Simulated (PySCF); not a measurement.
Ionisation energy along the 3-electron series

Calculated with PySCF 2.14 and a two-component X2C-1e Hamiltonian (Gaussian nucleus, no Breit or QED terms), each ion in its own even-tempered basis scaled to its charge; GMP2 freezes nothing and drops the highest virtual spinors. Values in eV. NIST values: (m) measured, (s) semi-empirical, (t) theoretical.

```tsv
ion	configuration	GHF (screened spin-orbit)	GMP2 (screened spin-orbit)	NIST
Cf⁹⁵⁺	[He] 2s1	38516.8	38517.1	38443.5 ± 1 (t)
Es⁹⁶⁺	[He] 2s1	39527.9	39528.2	39451.4 ± 1 (t)
Fm⁹⁷⁺	[He] 2s1	40561.4	40561.7	40482.2 ± 1.1 (t)
```

Between Z = 98 and Z = 100 the GMP2 (screened spin-orbit) value grows as Z to the power 2.56.
